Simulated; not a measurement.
In(NH3)Me3 (C₃H₁₂InN). Charge 0, multiplicity 1. Geometry PBE0-D4/def2-SVP.

```xyz
17

C    -0.072    1.629    1.590
C     1.573   -1.574    0.490
C    -2.048   -0.937   -0.335
In   -0.121   -0.196    0.387
N     0.534    0.860   -1.701
H     0.663    0.172   -2.442
H     1.410    1.371   -1.603
H    -0.172    1.522   -2.019
H    -0.359    1.411    2.631
H    -0.776    2.386    1.208
H     0.936    2.073    1.614
H     1.517   -2.184    1.406
H     2.533   -1.035    0.514
H     1.585   -2.268   -0.366
H    -1.923   -1.630   -1.183
H    -2.706   -0.113   -0.653
H    -2.572   -1.486    0.463
```

In the def2 sets In takes a core potential; there is no spin–orbit coupling.

(1) Estimate the orbital energies around the gap (eV) with HF/def2-TZVP, PBE-D4/def2-SVP, PBE-D4/def2-TZVP, r2SCAN-D4/def2-TZVP, CAM-B3LYP-D4/def2-TZVP.

Results:

(1) 
```tsv
orbital	HF/def2-TZVP	PBE-D4/def2-SVP	PBE-D4/def2-TZVP	r2SCAN-D4/def2-TZVP	CAM-B3LYP-D4/def2-TZVP
HOMO−13	-23.62	-15.14	-15.40	-16.20	-19.30
HOMO−12	-23.62	-15.14	-15.39	-16.20	-19.30
HOMO−11	-18.84	-12.75	-12.85	-13.29	-16.10
HOMO−10	-18.84	-12.75	-12.85	-13.29	-16.10
HOMO−9	-15.05	-9.42	-9.56	-9.88	-12.75
HOMO−8	-14.00	-8.65	-8.80	-9.16	-11.80
HOMO−7	-14.00	-8.64	-8.79	-9.15	-11.80
HOMO−6	-13.94	-8.64	-8.79	-9.15	-11.80
HOMO−5	-13.79	-8.45	-8.61	-8.98	-11.59
HOMO−4	-13.78	-8.44	-8.61	-8.97	-11.59
HOMO−3	-13.77	-8.44	-8.61	-8.97	-11.58
HOMO−2	-11.80	-7.05	-7.22	-7.50	-10.03
HOMO−1	-9.13	-5.12	-5.27	-5.48	-7.74
HOMO	-9.13	-5.12	-5.27	-5.48	-7.74
LUMO	2.12	-0.41	-0.95	-0.25	0.55
LUMO+1	2.68	0.38	-0.05	0.41	1.33
LUMO+2	2.68	1.33	0.41	1.17	1.58
LUMO+3	2.71	1.33	0.41	1.17	1.58
LUMO+4	4.70	2.15	1.53	2.26	3.09
LUMO+5	5.03	2.15	1.53	2.38	3.17
```

Cost: 5 timed runs behind this (inputs of 17 atoms) took 1.2 to 4.7 s of wall time each (median 3.1 s), on 4 threads of Arm Neoverse V2. Among them: PBE-D4/def2-SVP single point, 1.2 s; PBE-D4/def2-TZVP single point, 3.1 s; CAM-B3LYP-D4/def2-TZVP single point, 4.2 s; r2SCAN-D4/def2-TZVP single point, 4.7 s. Launch command: `dft run in.yaml --threads 4 --pin off --events-out ev --progress --plain --max-ram 4787MiB`. The times give a sense of scale, and aren't a controlled comparison. The hosts were shared, so the times are rough. The program was a development build.
